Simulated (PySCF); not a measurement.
H₅GeSi (SMILES [SiH2][GeH3]), doublet, at a GFN2-xTB geometry; PBE/6-31G*, TDA in PySCF.

Starting point, a job that works:

PySCF was given this input:
```python
from pyscf import gto, scf, dft, tdscf

mol = gto.M(
    atom='''
Si    1.58178151   -0.15271127    0.23030646
Ge   -0.70706462    0.06724412   -0.07025215
H     2.36120287    0.95916663   -0.32059560
H     2.14218053   -1.39861284   -0.29931127
H    -1.50706034   -0.33796656    1.13732684
H    -1.15676716    1.47868770   -0.31507608
H    -1.35842909   -0.71512920   -1.17856543
''',
    basis='6-31g*',
    spin=1,
    verbose=3,
)

mf = dft.UKS(mol)
mf.xc = 'pbe'
mf.kernel()
td = mf.TDA()
td.nstates = 5
td.kernel()
td.analyze()
```

It converges to -2368.65022 Eh.

Edit:
```diff
 td.nstates = 5
+td.analyze()
 td.kernel()
-td.analyze()
```

Q: What happens when this is run?

A: td.analyze() was called ahead of td.kernel(). The run stops with an error: `TypeError: unsupported operand type(s) for *: 'NoneType' and 'float'`.

Edit:
```diff
 mf.kernel()
-td = mf.TDA()
+td = mf.TDDFT_TDA()
 td.nstates = 5
```

Q: What happens when this is run?

A: The class name is misspelt. The run stops with an error: `AttributeError: 'UKS' object has no attribute 'TDDFT_TDA'`.

Edit:
```diff
 td = mf.TDA()
-td.nstates = 5
+td.nstate = 5
 td.kernel()
```

Q: Predict the outcome of the edited job.

A: td.nstate is no attribute, so the default of three states ran. The run ends without an error and gives excitation energies of 3.96, 4.47, 4.74 eV, where the correct input gives 3.96, 4.47, 4.74, 4.88, 4.98 eV.
